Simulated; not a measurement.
System: C2H9Si2 (charge 0, doublet). It need not be the lowest isomer of its formula. 
Geometry from a B3LYP-D3(BJ)/def2-TZVP optimisation:
SMILES: C([SiH2][CH2])[SiH3]
```xyz
13

C      2.7237    -0.0110     0.1145
Si     0.9732     0.4536     0.4585
C     -0.2451    -0.5799    -0.5405
Si    -2.0527    -0.1683    -0.2474
H      3.3052     0.4408    -0.6817
H      3.2437    -0.7878     0.6644
H      0.7665     1.8836     0.1196
H      0.6851     0.2577     1.9011
H     -0.0216    -0.4525    -1.6040
H     -0.0809    -1.6362    -0.3070
H     -2.4016    -0.3732     1.1789
H     -2.3205     1.2475    -0.5968
H     -2.9350    -1.0289    -1.0732
```
Charge 0, spin multiplicity 2.

Basis-set convergence of Hartree-Fock and CCSD(T) correlation energies (hartree) with the program. Correlated levels leave the core frozen unless marked. UHF or UKS for open shells. Spin-orbit coupling is left out. No relativistic terms.

```json
[
 {"basis": "cc-pV(D+d)Z", "functions": "119", "E(HF)": "-658.82168", "E(corr, CCSD(T))": "-0.55495"},
 {"basis": "cc-pV(T+d)Z", "functions": "264", "E(HF)": "-658.87230", "E(corr, CCSD(T))": "-0.66645"},
 {"basis": "cc-pV(Q+d)Z", "functions": "508", "E(HF)": "-658.88457", "E(corr, CCSD(T))": "-0.70049"}
]
```

Extrapolating the two largest sets (X = 3 and 4) as X^-3: E(corr) = (64·(-0.70049) - 27·(-0.66645))/37 = -0.7253 Eh, an estimate of the basis-set limit. The largest set recovers 96.6 % of it, the smallest 76.5 %.
